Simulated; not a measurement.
Reactions of GaH7NPSi (`[SiH3]P[NH][GaH2]`).

Isolated molecules relaxed with PBE0-D4/def2-TZVP; ΔE leaves out vibrations. CCSD(T)/CBS adds triple-zeta CCSD(T) − MP2 to the extrapolated MP2 energy (def2 sets, frozen cores). This one scheme is used for every species, atoms too. For atomizations the MP2-based limit and the directly extrapolated one differ by several kJ/mol either way, and by 10 to 25 for some Ge, Se and Sn compounds, so smaller differences from it don't rank the levels. Functionals use def2-TZVPP. B3LYP here is the variant with VWN-RPA as its local correlation; programs differ in this. Open shells (•) are unrestricted, without spin–orbit coupling. Spin–orbit coupling would lower the free atoms: a little for Si; clearly for Ga. Elements past krypton have def2 core potentials. Bonds to Ga, Sb are less sure, by a few kJ/mol each and by 10 to 20 or more in all where they break to atoms, as the def2 sets lack core-valence functions. Scalar relativity is left out up to krypton. One conformer a species, not always the lowest. Close contacts that the SMILES don't draw, and that count in the energies: S···B 2.13 Å in `CB[SiH](O)S`.

```tsv
reaction	PBE0-D4 (eV)	MP2/CBS(def2) (eV)	B3LYP-D4 (eV)	ωB97X-V (eV)
`[SiH3]P[NH][GaH2]` + `C[SiH2][CH2][SbH2]` → `C[SiH2][CH2][GaH2]` + `[SiH3]P[NH][SbH2]`	0.54	0.59	0.55	0.52
`[SiH3]P[NH][GaH2]` + `B1CS1` → `[SiH3]P` + `[GaH2][NH]B1CS1`	-1.44	-1.41	-1.40	-1.41
`[SiH3]P[NH][GaH2]` + `[AlH2][SiH2][SiH3]` → `[SiH3][SiH2][GaH2]` + `[AlH2][NH]P[SiH3]`	-0.56	-0.58	-0.60	-0.57
`[SiH3]P[NH][GaH2]` → Ga• + 7 H• + N• + P• + Si•	31.44	31.66	31.87	32.27
`[SiH3]P[NH][GaH2]` + `CB[SiH](O)S` → `O[SiH](S)P[SiH3]` + `CB[NH][GaH2]`	-2.17	-2.31	-2.24	-2.26
`[SiH3]P[NH][GaH2]` + `B[SiH2]O` → `O[SiH2]P[SiH3]` + `B[NH][GaH2]`	-2.33	-2.40	-2.26	-2.27
`[SiH3]P[NH][GaH2]` + `C=N` → `C=NP[SiH3]` + `[NH2][GaH2]`	-0.01	0.00	0.00	0.02
`[SiH3]P[NH][GaH2]` + `F[SiH3]` → `F[SiH2]P[SiH3]` + `[NH2][GaH2]`	-0.66	-0.60	-0.51	-0.58
`[SiH3]P[NH][GaH2]` + `[NH2][AlH2]` → `[AlH2][NH]P[SiH3]` + `[NH2][GaH2]`	0.02	0.02	0.04	0.00
```

Give the CCSD(T)/CBS values in the same order. (Estimate.)

Computed: 0.58, -1.39, -0.55, 31.86, -2.29, -2.30, 0.02, -0.59, 0.02 eV.

Largest T1 diagnostic: 0.016, for `B1CS1`.

Wall-clock times of runs on species here (5 to 13 atoms): PBE0-D4/def2-TZVPP single point (22 runs), 0.45 to 19 s each on 2 to 4 threads; wB97X-V/def2-TZVPP single point (22 runs), 1 to 40 s each on 2 to 4 threads; PBE0-D4/def2-TZVP relaxation (22 runs), 2.3 s to 2.6 min each on 2 to 4 threads, plus one NVIDIA H100 GPU for one of the runs; PBE0-D4/def2-TZVP vibrational analysis (20 runs), 7.5 s to 5.7 min each on 2 to 4 threads, plus one NVIDIA H100 GPU for one of the runs. They ran on various AMD EPYC, Arm Neoverse and Intel Xeon processors (where recorded). Some hosts and some GPUs were shared with other jobs. The program was a development build.
